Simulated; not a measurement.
A set of 12 reactions (redistribution), with CCSD(T)/CBS values in kJ/mol:

```csv
reaction,ΔE
`[CH3][In]([NH2])[O][SiH3]` + `F[SiH](F)S` → `[CH3][In]([F])[O][SiH3]` + `N[SiH](F)S`,26.8
`CB(Cl)N([SiH3])[SiH3]` + `B[CH2][Zn][CH3]` → `BCB(C)Cl` + `[CH3][Zn][N]([SiH3])[SiH3]`,72.5
`NB(S)[SiH2][SiH3]` + `F[SiH]1[CH2][AlH]1` → `[SiH3][SiH2][SiH]1[CH2][AlH]1` + `NB(F)S`,-26.9
`CB[SiH2]CC` + `[CH3][GaH][SiH3]` → `C[BH][GaH][CH3]` + `CC[SiH2][SiH3]`,9.7
`[Cl][SnH2][Si](Cl)(Cl)Cl` + `[CH3][Zn][S][SiH3]` → `[CH3][Zn][S][Si](Cl)(Cl)Cl` + `[SiH3][SnH2][Cl]`,-29.7
`[OH][Ti]([OH])([OH])[Cl]` + `ClB1N[SiH2]1` → `[OH][Ti]([OH])([Cl])[Cl]` + `OB1N[SiH2]1`,-48.8
`[NH2][Hf]([F])([F])[Cl]` + `OCBBr` → `[NH2][Hf]([F])([Cl])[Br]` + `OCBF`,-37.6
`C[Se]B(C)F` + `[NH2][Ti]([OH])([F])[Cl]` → `C[Se][Ti]([OH])([F])[Cl]` + `CB(N)F`,-88.5
`[BH2][GeH2][CH3]` + `CO[Si](C)(O)F` → `B[Si](O)(F)OC` + `[CH3][GeH2][CH3]`,38.7
`[CH3][W](=[O])(=[O])[Cl]` + `[CH3][Al-]1([OH])[O]C=CC=[O+]1` → `[O]=[W](=[O])([OH])[Cl]` + `[CH3][Al-]1([CH3])[O]C=CC=[O+]1`,41.4
`N[Si@H]1O[Si@@H]1[SiH3]` + `BBr` → `[SiH3][SiH]1O[SiH2]1` + `NBBr`,-105.1
`[F][Al]([Cl])[Cl]` + `O[Si](O)(O)[O][GaH2]` → `O[Si](O)(O)[O][Al]([F])[Cl]` + `[Cl][GaH2]`,-33.6
```

Gas-phase electronic energies from the program, PBE0-D4/def2-TZVP geometries. CCSD(T)/CBS adds triple-zeta CCSD(T) − MP2 to the extrapolated MP2 energy (def2 sets, frozen cores). This one scheme is used for every species. Functionals use def2-TZVPP. Elements past krypton have def2 core potentials. For Br, Ga, Ge, Hf, In, Se, Sn, Ti, W outer-core shells are correlated without core-valence functions, which leaves a few kJ/mol of doubt a bond. Scalar relativity is left out up to krypton. Each species was taken in one conformer, which may not be the lowest. Close contacts that the SMILES don't draw, and that count in the energies: Cl···Zn 2.90 Å in `[CH3][Zn][S][Si](Cl)(Cl)Cl`; H···Si 1.61 Å in `N[Si@H]1O[Si@@H]1[SiH3]`; Ga···O 2.20 Å in `O[Si](O)(O)[O][GaH2]`.

Problem. Give the mean, mean absolute and largest difference (level minus CCSD(T)/CBS, kJ/mol) for: PBE-D4, r2SCAN-D4, PBE0-D4, ωB97X-V, B2PLYP, r2SCAN, HF/def2-TZVPP, SCS-MP2/def2-TZVPP, CCSD/def2-TZVPP, HF/def2-QZVPP, MP2/def2-QZVPP, SCS-MP2/def2-QZVPP, HF/CBS(def2), CCSD/CBS(def2). (An estimate is asked.)

Solution. The calculation gave: 
| level | mean | mean absolute | largest |
| --- | --- | --- | --- |
| PBE-D4 | -1.7 | 5.7 | -16.3 |
| r2SCAN-D4 | -3.2 | 4.5 | -13.5 |
| PBE0-D4 | -2.8 | 4.4 | -11.6 |
| ωB97X-V | -2.0 | 4.8 | -12.0 |
| B2PLYP | -3.1 | 4.2 | -9.0 |
| r2SCAN | -3.3 | 4.6 | -14.8 |
| HF/def2-TZVPP | -6.7 | 9.8 | -27.4 |
| SCS-MP2/def2-TZVPP | -0.9 | 2.1 | -4.7 |
| CCSD/def2-TZVPP | 0.1 | 2.9 | 6.6 |
| HF/def2-QZVPP | -6.7 | 9.9 | -29.4 |
| MP2/def2-QZVPP | -0.7 | 2.4 | -7.9 |
| SCS-MP2/def2-QZVPP | -0.9 | 2.3 | -4.9 |
| HF/CBS(def2) | -6.7 | 10.0 | -29.6 |
| CCSD/CBS(def2) | 0.1 | 2.2 | 6.4 |

The largest T1 diagnostic in the set is 0.024, for `[OH][Ti]([OH])([Cl])[Cl]` (customary mark 0.02).

CCSD(T)/CBS is a level of theory with its own doubt, and the functionals carry their triple-zeta basis error, so these figures describe this set and don't rank the functionals.

Wall-clock times of runs on species here (4 to 17 atoms): PBE-D4/def2-TZVPP single point (48 runs), 0.5 to 14 s each on 2 to 4 threads, plus one NVIDIA H100 GPU for 10 of the runs; r2SCAN-D4/def2-TZVPP single point (48 runs), 1 to 19 s each on 2 to 4 threads, plus one NVIDIA H100 GPU for 10 of the runs; wB97X-V/def2-TZVPP single point (48 runs), 1.4 to 33 s each on 2 to 4 threads, plus one NVIDIA H100 GPU for 10 of the runs; MP2/def2-QZVPP single point (37 runs), 3.4 to 51 s each on 2 to 4 threads, plus one NVIDIA H100 GPU for 9 of the runs; PBE0-D4/def2-TZVP relaxation (48 runs), 2.7 s to 3.2 min each on 2 to 4 threads, plus one NVIDIA H100 GPU for 12 of the runs; PBE0-D4/def2-TZVP vibrational analysis (34 runs), 6 s to 5.4 min each on 2 to 4 threads, plus one NVIDIA H100 GPU for 8 of the runs. They ran on various AMD EPYC, Arm Neoverse and Intel Xeon processors (where recorded). Some hosts and some GPUs were shared with other jobs. The program was a development build.
